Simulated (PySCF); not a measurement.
**What settings do to a single point of [Ce(NH)(H2O)2]+**

The sound run of [Ce(NH)(H2O)2]+ (singlet in the valence; each metal's 4f electrons, 1 of them, lie in its core potential, out of spins and levels) uses PySCF 2.14.0, RKS BP86, Ce lcecp-1-SVP with ECP47, N def2-SVP, H def2-SVP, O def2-SVP; non-relativistic Hamiltonian with scalar-relativistic core potentials where named; density fitting; no spin-orbit coupling, grid (50, 194), threshold 1e-8 Eh and 55 cycles, at the relaxed geometry:

```xyz
9

Ce    0.2476    0.0000   -1.0492
N     1.8955   -0.0001    0.0415
H     2.7689   -0.0001    0.5913
O    -0.4255    2.2608   -0.1377
H     0.2194    2.6307    0.5005
H    -1.1462    2.9189   -0.2046
O    -0.4257   -2.2608   -0.1377
H     0.2192   -2.6307    0.5005
H    -1.1464   -2.9188   -0.2046
```

There Ce1 has a Mulliken charge of 0.77 e and the dipole about the centre of mass is 4.60 D. Each run below changes one thing and starts from free metal ions and neutral atoms unless it says otherwise; with 55 cycles, smearing, a level shift and second-order steps follow where DIIS fails, and their cycles count. Energy shifts count from the sound run. On f atoms grids over 110 angular points are at least (60, 302).

```json
{"change": "start from a density of up to 30 smeared cycles (not counted)", "outcome": "converged", "cycles": "9", "energy shift (eV)": "0.0000", "largest force component (eV/Å)": "0.01", "charge on Ce1 (e)": "0.77", "dipole about the centre of mass (D)": "4.60"}
{"change": "threshold 1e-06", "outcome": "converged", "cycles": "10", "energy shift (eV)": "0.0000", "largest force component (eV/Å)": "0.01", "charge on Ce1 (e)": "0.77", "dipole about the centre of mass (D)": "4.60"}
```

(1) One further run converged with energy shift (eV) 0.47, largest force component (eV/Å) 1.87, charge on Ce1 (e) 0.83, dipole about the centre of mass (D) 4.90. Which change was it?
A. all coordinates × 1.05
B. cycle limit 5
C. grid (15, 26)

(2) And the other changes listed?

Unsound on purpose, so not properties of the compound: grid (15, 26).

Forces carry noise of the integration grid, about 0.01 to 0.03 eV/Å.

An lcecp potential fixes the number of 4f electrons, so in runs with it no electron can move into or out of that shell.

Answers

(1) A.

(2) 
```json
{"change": "cycle limit 5", "outcome": "not converged", "cycles": "5", "energy shift (eV)": "–", "largest force component (eV/Å)": "–", "charge on Ce1 (e)": "–", "dipole about the centre of mass (D)": "–"}
{"change": "grid (15, 26)", "outcome": "converged", "cycles": "12", "energy shift (eV)": "2.23", "largest force component (eV/Å)": "3.79", "charge on Ce1 (e)": "0.73", "dipole about the centre of mass (D)": "4.64"}
```

Timing: 7 timed runs behind this (inputs of 9 atoms; 1 unconverged or failed) lasted 1.6 s to 2.9 min of wall time each (median 5.2 s), on 2 threads of Arm Neoverse V2. The hosts were shared with other jobs, which can slow a run.
